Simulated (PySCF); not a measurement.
**Correlation energy of Fr(65+) (francium, charge +65)**

[Ar] 3d4, high-spin 5D determinant. Computed with PySCF 2.14 in an even-tempered Gaussian basis (17 s from 20 bohr⁻², ratio 2.5; 13 p from 26 bohr⁻², ratio 2.5; 7 d from 26 bohr⁻², ratio 2.5; 4 f from 92 bohr⁻², ratio 2.7; 3 g from 140 bohr⁻², ratio 2.7), with scalar relativity by spin-free X2C-1e. Frozen: [Ne]; 12 electrons correlated; the 27 highest virtual orbitals of each spin left out.

```tsv
level	correlation energy (mhartree)
CCSD	-516.02
(T)	-0.66
CCSD(T)	-516.68
```

Diagnostics: T1 = 9.8e-05, D1 = 0.0002, largest double amplitude 0.015.

Q: Is a single reference adequate?

A: Yes, within this model without spin-orbit coupling: T1 lies below 0.03 and no double amplitude reaches 0.07.

At this charge the one-electron X2C treatment keeps the bare 1/r₁₂, with no two-electron picture change or Breit term. The effect here is smaller than on the frozen 1s shell; and a scalar Hamiltonian misses the large spin-orbit splitting of the p shells, which matters for ns² → np² pairs.

Spin-orbit coupling is strong in this species, so the high-spin LS determinant is a model state.

The PySCF run behind this took 2.4 min of wall time on one thread of Arm Neoverse V2. The host was shared with other jobs. Work shared with other runs, such as the integrals, isn't counted.
